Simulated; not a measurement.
Coherent X-ray form factor from a spherical all-electron density. Method: scalar-relativistic Kohn-Sham, revPBE, spin-polarised, spherical densities, finite nucleus; Fermi nuclear charge, rms radius of each element as measured or else 0.836 A^(1/3) + 0.57 fm; computed with a radial shooting solver on a logarithmic mesh with Libxc functionals.

sin(theta)/lambda (1/angstrom)  f0 (electrons)
0.05                                    97.136
0.1                                     94.678
0.15                                    90.982
0.2                                     86.512
0.25                                    81.716
0.3                                     76.944
0.4                                     68.261
0.5                                     61.087
0.6                                     55.230
0.8                                     46.230
1                                       39.600
1.25                                    33.335
1.5                                     28.320
2                                       20.622

The species is in the configuration that NIST lists as its ground one. Which atom or ion scatters so?

Answer. The mendelevium ion Md3+, [Rn] 5f12. Extrapolating in s^2 from the first two rows gives f0(0) = 98.0, near the electron count 98; among species with that count, the fall with angle is slower the higher Z, and the table is that of Z = 101; from so few rows the species is fixed only to a neighbour or two.

Timing: the run behind this took 0.4 s of wall time on one thread (processor not recorded).
